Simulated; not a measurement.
Reactions of FGeH₆NSi, SMILES `[NH2][GeH2][SiH2]F`.

Calculated with an electronic-structure code (gas phase, PBE0-D4/def2-TZVP geometries, no zero-point term in ΔE). CCSD(T)/CBS adds triple-zeta CCSD(T) − MP2 to the extrapolated MP2 energy (def2 sets, frozen cores). This one scheme is used for every species. DFT in def2-TZVPP. For Ge outer-core shells are correlated without core-valence functions, which leaves a few kJ/mol of doubt a bond. Scalar relativity is left out up to krypton. Each species was taken in one conformer, which may not be the lowest.

```json
{"reaction": "`[NH2][GeH2][SiH2]F` + `NC[SiH2]N` → `N[SiH2]F` + `N[SiH2][CH2][GeH2][NH2]`", "CCSD(T)/CBS(def2) (kJ/mol)": "?"}
{"reaction": "`[NH2][GeH2][SiH2]F` + `C[SiH2]N` → `C[SiH2]N[SiH2]F` + `[NH2][GeH3]`", "CCSD(T)/CBS(def2) (kJ/mol)": "?"}
{"reaction": "`[NH2][GeH2][SiH2]F` + `O[SiH](Cl)CCl` → `O[SiH](Cl)[SiH2]F` + `[NH2][GeH2][CH2]Cl`", "CCSD(T)/CBS(def2) (kJ/mol)": "34"}
{"reaction": "`[NH2][GeH2][SiH2]F` + `C[SiH2]SB(O)O` → `[NH2][GeH2][B](O)O` + `C[SiH2]S[SiH2]F`", "CCSD(T)/CBS(def2) (kJ/mol)": "4"}
{"reaction": "`[NH2][GeH2][SiH2]F` + `O[SiH2][SiH2]Cl` → `[NH2][GeH2][SiH2]O` + `F[SiH2][SiH2]Cl`", "CCSD(T)/CBS(def2) (kJ/mol)": "?"}
{"reaction": "`[NH2][GeH2][SiH2]F` + `[SiH3][CH2][AlH][Cl]` → `F[SiH2][AlH][Cl]` + `[NH2][GeH2][CH2][SiH3]`", "CCSD(T)/CBS(def2) (kJ/mol)": "30"}
{"reaction": "`[NH2][GeH2][SiH2]F` + `NBOCF` → `[NH2][GeH2][F]` + `NBOC[SiH2]F`", "CCSD(T)/CBS(def2) (kJ/mol)": "-113"}
{"reaction": "`[NH2][GeH2][SiH2]F` + `BCSCF` → `BC[SiH2]F` + `[NH2][GeH2][S]CF`", "CCSD(T)/CBS(def2) (kJ/mol)": "-122"}
{"reaction": "`[NH2][GeH2][SiH2]F` + `[SiH3]CN[SiH2]Cl` → `F[SiH2]N[SiH2]Cl` + `[NH2][GeH2][CH2][SiH3]`", "CCSD(T)/CBS(def2) (kJ/mol)": "-168"}
{"reaction": "`[NH2][GeH2][SiH2]F` + `[NH2][Ge]1([OH])[CH2][O]1` → `N[SiH2][GeH2][NH2]` + `[OH][Ge]1([F])[CH2][O]1`", "CCSD(T)/CBS(def2) (kJ/mol)": "52"}
```

(1) Fill in the missing values. (Estimate.)

Largest T1 diagnostic: 0.013, for `[OH][Ge]1([F])[CH2][O]1`.

Results:

(1) The program gave: `[NH2][GeH2][SiH2]F` + `NC[SiH2]N` → `N[SiH2]F` + `N[SiH2][CH2][GeH2][NH2]`: -173.2 kJ/mol; `[NH2][GeH2][SiH2]F` + `C[SiH2]N` → `C[SiH2]N[SiH2]F` + `[NH2][GeH3]`: -82.8 kJ/mol; `[NH2][GeH2][SiH2]F` + `O[SiH2][SiH2]Cl` → `[NH2][GeH2][SiH2]O` + `F[SiH2][SiH2]Cl`: -6.5 kJ/mol.

Wall-clock times of runs on species here (7 to 15 atoms): PBE0-D4/def2-TZVPP single point (30 runs), 1.4 to 8.5 s each on 2 to 4 threads, plus one NVIDIA H100 GPU for 3 of the runs; PBE0-D4/def2-TZVP relaxation (30 runs), 9 s to 1.9 min each on 2 to 4 threads, plus one NVIDIA H100 GPU for 4 of the runs; CCSD(T)/def2-TZVPP single point (30 runs), 4.3 s to 6.2 min each on 2 to 4 threads, plus one NVIDIA H100 GPU for 6 of the runs; PBE0-D4/def2-TZVP vibrational analysis (14 runs), 38 s to 5.2 min each on 2 to 4 threads. They ran on various AMD EPYC, Arm Neoverse and Intel Xeon processors (where recorded). Some hosts and some GPUs were shared, so the times are rough. The program was a development build.
